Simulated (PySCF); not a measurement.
A species of formula C7H7FS has this rotational fingerprint, computed with PySCF, PBE0-D3(BJ)/def2-SVP geometry optimisation, gas phase:

* Rotational constants: A = 4143, B = 745.9, C = 634.8 MHz
* Dipole components: |μa| = 1.53 D, |μb| = 1.16 D, |μc| = 0.04 D
* Inertial defect: -3.36 u·Å²
* κ: -0.94

Question: Which structure is it? (One computed conformer of each.)
A. `[CH3:1][S:2][c:3]1[cH:4][cH:5][c:6]([F:7])[cH:8][cH:9]1` with C1–S2–C3–C4 2°
B. `[CH3:1][S:2][c:3]1[cH:4][cH:5][cH:6][cH:7][c:8]1[F:9]` with C1–S2–C3–C4 -1°

Answer: A. It is CSc1ccc(F)cc1, a near-prolate asymmetric top. The candidates at the same level (rigid rotor, commonest isotopes):

```tsv
SMILES	A (MHz)	B (MHz)	C (MHz)	μa (D)	μb (D)	μc (D)	Δ (u·Å²)	point group	rotor
CSc1ccccc1F	2338	1164	780.9	0.10	2.45	0.00	-3.28	Cs	asymmetric top
CSc1ccc(F)cc1	4143	745.9	634.8	1.53	1.16	0.04	-3.36	near Cs	near-prolate asymmetric top
```

`CSc1ccccc1F` has B 56 % too high. No structure here is proved a minimum.

Time and hardware: of two timed runs behind this (PBE0-D3(BJ)/def2-SVP geometry optimisation; inputs of 16 atoms), the shorter took 62 s of wall time and the longer 1.9 min, on one thread of Arm Neoverse V1 (where recorded). Some hosts were shared with other jobs, which can slow a run.
